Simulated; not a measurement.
Reactions of Al₂H₆OSi (`[AlH2][O][SiH2][AlH2]`).

Computed with an electronic-structure code on PBE0-D4/def2-TZVP structures; ΔE is electronic, products minus reactants. CBS: MP2 limit from def2 TZ/QZ plus the TZ coupled-cluster correction, frozen cores. This one scheme is used for every species. Double bonds are as drawn, so ΔE can hold a change between cis and trans. Functionals use def2-TZVPP. B3LYP here is the variant with VWN-RPA as its local correlation; programs differ in this. For Ga outer-core shells are correlated without core-valence functions, which leaves a few kJ/mol of doubt a bond. Scalar relativity is left out up to krypton. Each species was taken in one conformer, which may not be the lowest. Close contacts that the SMILES don't draw, and that count in the energies: Al···F 2.08 Å in `C=C(F)[SiH2][O][AlH2]`; H···Al 1.82 Å in `[AlH2][SiH2][O][AlH][SiH3]`.

```tsv
reaction	B3LYP-D4 (kcal/mol)	CCSD(T)/CBS(def2) (kcal/mol)
`[AlH2][O][SiH2][AlH2]` + `O/C=N/[SiH3]` → `[AlH2][O]/C=N\[SiH3]` + `O[SiH2][AlH2]`	10.3	10.2
`[AlH2][O][SiH2][AlH2]` + `C=C(F)[SiH2]N` → `N[SiH2][AlH2]` + `C=C(F)[SiH2][O][AlH2]`	-3.9	-5.6
`[AlH2][O][SiH2][AlH2]` + `[OH][GaH2]` → `[AlH2][O][GaH2]` + `[AlH2][O][SiH3]`	-39.8	-39.7
`[AlH2][O][SiH2][AlH2]` + `BCCCl` → `[AlH2][CH2]Cl` + `BCO[SiH2][AlH2]`	55.6	57.4
`[AlH2][O][SiH2][AlH2]` + `[SiH3]C[O][AlH][SiH3]` → `[AlH2][SiH2][O][AlH][SiH3]` + `[AlH2][O]C[SiH3]`	-9.2	-12.5
`[AlH2][O][SiH2][AlH2]` + `NBO` → `OB[NH][AlH2]` + `[AlH2][O][SiH3]`	-22.9	-23.9
`[AlH2][O][SiH2][AlH2]` + `NBO` → `OB[NH][AlH2]` + `O[SiH2][AlH2]`	19.1	17.8
`[AlH2][O][SiH2][AlH2]` + `NC(N)=S` → `N[SiH2][AlH2]` + `NC(=S)[O][AlH2]`	23.0	23.0
`[AlH2][O][SiH2][AlH2]` + `NCSS` → `[AlH2][O][SiH2]S` + `NC[S][AlH2]`	-47.2	-50.4
`[AlH2][O][SiH2][AlH2]` + `FC1N[SiH2]1` → `F[C@H]1N[Si@@H]1[AlH2]` + `O[SiH2][AlH2]`	36.9	36.3
```

Largest T1 diagnostic: 0.017, for `NC(=S)[O][AlH2]`.

Wall-clock times of runs on species here (5 to 14 atoms): PBE0-D4/def2-TZVPP single point (25 runs), 0.8 to 7 s each; B3LYP-D4/def2-TZVPP single point (25 runs), 1.1 to 11 s each; PBE0-D4/def2-TZVP relaxation (25 runs), 3.8 s to 1.9 min each; CCSD(T)/def2-TZVPP single point (25 runs), 6 s to 18 min each; PBE0-D4/def2-TZVP vibrational analysis (19 runs), 22 s to 5 min each. They ran on 2 to 4 threads of various AMD EPYC, Arm Neoverse and Intel Xeon processors (where recorded). Some hosts were shared with other jobs. The program was a development build.
